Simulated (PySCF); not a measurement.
Work out the structure from these simulated measurements.

Formula: C7H9O3P.

* NMR, other nuclei: isotropic shieldings of nuclei other than C and H, by class: 185 (1 O), 212 (2 O), 298 (1 P) ppm [GIAO PBE0/pcSseg-1]
* Rotational structure: rotational constants A, B, C: 1.918, 0.627, 0.531 GHz [GFN2-xTB]
* Dipole: 1.92 D [PBE0/pcSseg-1]
* 1H NMR: chemical shifts (computed TMS as zero) by class: 7.94 (1 H), 7.87 (1 H), 7.67 (1 H), 7.63 (1 H), 3.30 (2 H), 2.56 (3 H) ppm [GIAO PBE0/pcSseg-1]
* 13C NMR: chemical shifts (computed TMS as zero) by class: 143.4 (1 C), 138.2 (1 C), 135.6 (1 C), 135.5 (1 C), 133.7 (1 C), 133.3 (1 C), 23.9 (1 C) ppm [GIAO PBE0/pcSseg-1]

The electronic properties come from PySCF, for the isolated species, density fitting. Levels stand in brackets. The structure is a single GFN2-xTB conformer in the gas phase; no vibrational or solvent corrections. GFN2-xTB frequencies show an imaginary mode (25i cm⁻¹), so this geometry is no minimum at that level. Each NMR value is the plain mean over a class of atoms that symmetry, rotation or inversion makes alike.

Problem. Give a SMILES that accounts for the data.

Solution. Numbering: `[CH3:1][c:2]1[cH:3][cH:4][cH:5][c:6]([P:7](=[O:8])([OH:9])[OH:10])[cH:11]1`. 7 carbons fall into 7 classes; from least to most shielded: substituted aromatic carbon [C2] (143.4 ppm), aromatic CH carbon [C3] (138.2 ppm), aromatic CH carbon [C11] (135.6 ppm), substituted aromatic carbon [C6] (135.5 ppm), aromatic CH carbon [C4] (133.7 ppm), aromatic CH carbon [C5] (133.3 ppm), benzylic-type carbon [C1] (23.9 ppm). Hydrogen classes from least to most shielded: 1 H on an aromatic CH carbon, C11 (7.94 ppm), 1 H on an aromatic CH carbon, C5 (7.87 ppm), 1 H on an aromatic CH carbon, C4 (7.67 ppm), 1 H on an aromatic CH carbon, C3 (7.63 ppm), 2 H on 2 hydroxyl oxygens, O9/O10 (3.30 ppm), 3 H on a benzylic-type carbon, C1 (2.56 ppm). The other shieldings belong to: 185 ppm, phosphoryl oxygen [O8]; 212 ppm, hydroxyl oxygen [O9/O10]; 298 ppm, phosphoryl phosphorus [P7]. By its constants the optimised geometry is an asymmetric top. Structure: `OP(=O)(c1cccc(C)c1)O`. Computed isomers that give other values at the same levels: `C=C(C)[P@@](=O)(O)c1ccoc1` (13C chemical shifts (computed TMS as zero) by class: 154.2 (1 C), 150.5 (1 C), 148.0 (1 C), 132.6 (1 C), 126.6 (1 C), 118.5 (1 C), 20.4 (1 C) ppm); `Cc1ccc(P(=O)(O)O)cc1` (13C chemical shifts (computed TMS as zero) by class: 148.6 (1 C), 136.4 (2 C), 133.7 (2 C), 132.2 (1 C), 24.3 (1 C) ppm); `COC(=O)c1oc(C)c(C)p1` (13C chemical shifts (computed TMS as zero) by class: 185.9 (1 C), 166.8 (1 C), 164.6 (1 C), 147.0 (1 C), 50.5 (1 C), 16.0 (1 C), 15.0 (1 C) ppm). The assignments are read from this structure; whether some other isomer fits the data as well wasn't checked.

The values belong to the conformer `[CH3:1][c:2]1[cH:3][cH:4][cH:5][c:6]([P:7](=[O:8])([OH:9])[OH:10])[cH:11]1`: C5–C6–P7–O8 178°, H–O9–P7–C6 110°, H–O10–P7–C6 -147°.

Run times: 4 timed runs behind this (PBE0/pcSseg-1 NMR shielding; inputs of 20 atoms) needed 42 s to 3 min of wall time each, on one thread of AMD EPYC 9R45 or Arm Neoverse V2 (where recorded). Some hosts were shared with other jobs.
